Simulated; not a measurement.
H2SSi, SMILES `[SiH]S` (charge 0, multiplicity 1).

Cartesian coordinates (Å):
```xyz
4

Si     0.8100     0.7251    -0.2063
S     -0.7989    -0.5962     0.1685
H      1.7857    -0.3969     0.1318
H     -1.7968     0.2680    -0.0939
```
Charge 0, spin multiplicity 1.

Frozen-core energies in 6-31g from the program at a geometry from PBE0-D3(BJ)/def2-TZVP; the HF reference has <S^2> = 0.00 and the T1 diagnostic is 0.021.

| level | energy (Ha) | difference from CCSDTQ (mHa) |
|---|---|---|
| HF | -687.49685 | 125.68 |
| MP2 | -687.59389 | 28.63 |
| CCSD | -687.61882 | 3.70 |
| CCSD(T) | -687.62174 | 0.78 |
| CCSDT | -687.62235 | 0.17 |
| CCSDT(Q) | -687.62252 | 0.00 |
| CCSDTQ | -687.62252 | 0.00 |
